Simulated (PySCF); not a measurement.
C₂H₈OSi₃, SMILES O[Si@H]1C=C[Si@@H]1[SiH3]. Heavy atoms are numbered as in [OH:1][Si@H:2]1[CH:3]=[CH:4][Si@@H:5]1[SiH3:6]. Hydrogens are named by the atom that carries them.

Coordinates come from a B3LYP-D3(BJ)/def2-SVP optimisation. The structure was generated by enumeration; whether it is a known compound was not checked. One conformer was computed; it need not be the lowest.

The numbers are results of PBE/def2-TZVP run with PySCF, not measurements.

ESP charges are fitted to the potential on shells at 1.4 to 2.0 van der Waals radii. Atomic charges (e), one atom of each kind:

```json
[
 {"atom": "O1 (OH)", "meta-Löwdin": "-0.71", "ESP fit": "-0.60", "Löwdin": "-0.11", "Mulliken": "-0.48", "IAO": "-0.75"},
 {"atom": "Si2 (SiH)", "meta-Löwdin": "0.73", "ESP fit": "0.41", "Löwdin": "0.11", "Mulliken": "0.35", "IAO": "0.85"},
 {"atom": "C3 (CH)", "meta-Löwdin": "-0.34", "ESP fit": "-0.28", "Löwdin": "-0.25", "Mulliken": "-0.21", "IAO": "-0.42"},
 {"atom": "C4 (CH)", "meta-Löwdin": "-0.28", "ESP fit": "-0.16", "Löwdin": "-0.25", "Mulliken": "-0.14", "IAO": "-0.36"},
 {"atom": "Si5 (SiH)", "meta-Löwdin": "0.17", "ESP fit": "0.00", "Löwdin": "0.10", "Mulliken": "0.02", "IAO": "0.23"},
 {"atom": "Si6 (SiH3)", "meta-Löwdin": "0.16", "ESP fit": "0.08", "Löwdin": "0.09", "Mulliken": "0.01", "IAO": "0.25"},
 {"atom": "H on O1", "meta-Löwdin": "0.35", "ESP fit": "0.41", "Löwdin": "0.18", "Mulliken": "0.31", "IAO": "0.37"},
 {"atom": "H on Si2", "meta-Löwdin": "-0.09", "ESP fit": "-0.04", "Löwdin": "-0.02", "Mulliken": "-0.02", "IAO": "-0.12"},
 {"atom": "H on C3", "meta-Löwdin": "0.12", "ESP fit": "0.15", "Löwdin": "0.12", "Mulliken": "0.11", "IAO": "0.15"},
 {"atom": "H on C4", "meta-Löwdin": "0.12", "ESP fit": "0.14", "Löwdin": "0.12", "Mulliken": "0.11", "IAO": "0.15"},
 {"atom": "H on Si5", "meta-Löwdin": "-0.06", "ESP fit": "-0.02", "Löwdin": "-0.02", "Mulliken": "-0.02", "IAO": "-0.09"},
 {"atom": "H on Si6", "meta-Löwdin": "-0.06", "ESP fit": "-0.03", "Löwdin": "-0.03", "Mulliken": "-0.01", "IAO": "-0.08"}
]
```

Q: Give the Mayer and Wiberg (Löwdin basis) orders of the bonds. (The exact figures need the calculation; the answer reports its results.)

A: 
```
bond     Mayer  Wiberg
-------  -----  ------
O1–Si2    1.22    1.69
Si2–C3    0.93    1.09
C3–C4     1.81    2.03
Si2–Si5   0.89    0.97
C4–Si5    0.94    1.10
Si5–Si6   0.95    1.15
```
